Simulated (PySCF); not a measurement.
## Broadened absorption spectrum of CH4BrClGaN

Compound: CH₄BrClGaN.
Z-matrix (Å and degrees, PBE0-D3(BJ)/def2-SVP geometry), rows numbered from 1:
```
C 
N   1  1.4431
Ga  2  1.7936  1  126.31
Cl  3  2.1325  2  121.03  1   179.70
Br  3  2.2700  2  119.29  1    -0.50
H   1  1.1004  2  109.94  3     1.03
H   1  1.1046  2  112.30  3   120.13
H   1  1.1047  2  112.40  3  -118.13
H   2  1.0137  1  115.03  3   178.22
```

Method: TDDFT CAM-B3LYP/def2-SVPD, vertical, gas phase, core orbitals frozen in the response in PySCF 2.14.0, density-fitted response routines. Relativistic effects, spin–orbit coupling among them, are left out although an element past zinc is present.

Broadening: Gaussians 0.3 eV wide at half height, area fixed by f = 4.319×10⁻⁹ ∫ε dν̃. The width is an assumption, not a result. The curve ends short of the highest state used, and states not computed would add to its high-energy end.

λ (nm), ε (L mol⁻¹ cm⁻¹) and a bar:
```
    183.8       7847 ####################
    185.7       4298 ###########
    187.7       1843 #####
    189.6       1076 ###
    191.5       1586 ####
    193.4       3215 ########
    195.3       5766 ##############
    197.2       8659 ######################
    199.2      11066 ############################
    201.1      11933 ##############################
    203.0      11194 ############################
    204.9       9219 #######################
    206.8       6683 #################
    208.8       4143 ##########
    210.7       2295 ######
    212.6       1111 ###
    214.5        470 #
    216.4        174 
    218.3         57 
    220.3         15 
    222.2          4 
    224.1          2 
    226.0          5 
    227.9         13 
    229.9         32 
    231.8         65 
    233.7        117 
    235.6        188 
    237.5        267 #
    239.4        339 #
    241.4        388 #
    243.3        398 #
    245.2        370 #
    247.1        314 #
    249.0        244 #
    250.9        174 
    252.9        112 
    254.8         68 
    256.7         38 
    258.6         20 
    260.5         10 
    262.5          4 
    264.4          2 
    266.3          1
```

Q: Where are the band maxima, and which computed states make them?

A: 243 nm (5.11 eV), ε about 400, made up of S1 (100%); 201 nm (6.16 eV), ε about 12000, made up of S2 (33%) and S3 (62%) (ε in L mol⁻¹ cm⁻¹; maxima over ε = 5, shares over 10%). At its high-energy end, 6.75 eV, the curve is still rising (ε about 8100, from S7). The states used: S1 5.11 eV (f 0.0044); S2 6.07 eV (f 0.060); S3 6.20 eV (f 0.086); S4 6.32 eV (f 0.014); S5 6.64 eV (f 0.0004); S6 6.83 eV (f 0.0000); S7 6.86 eV (f 0.126); S8 7.23 eV (f 0.054); S9 7.26 eV (f 0.026); S10 7.34 eV (f 0.0042).

Q: Coming from long wavelengths, where does ε first pass 100 L mol⁻¹ cm⁻¹?

A: At about 253 nm (4.89 eV), 0.21 eV below S1.

Q: What would ε be at 6.16 eV, the highest of these maxima, with half the width (0.15 eV)?

A: About 15800 L mol⁻¹ cm⁻¹ against 11900, a factor of about 1.3; a lone state at its own centre would give exactly 2.

Q: On this curve, what absorbance would a 10⁻³ mol/L sample give at 193 nm over a 1 cm path?

A: 193 nm is 6.424 eV, where ε is about 2800 L mol⁻¹ cm⁻¹, so A = ε c l ≈ 2.8 (Beer–Lambert, with the gas-phase spectrum and the assumed width).

All these states lie below the vertical ionisation energy of 9.44 eV (ΔSCF).

The run took 3.1 min wall on x86-64 server, one thread, shared host.

One conformer stands for the species.
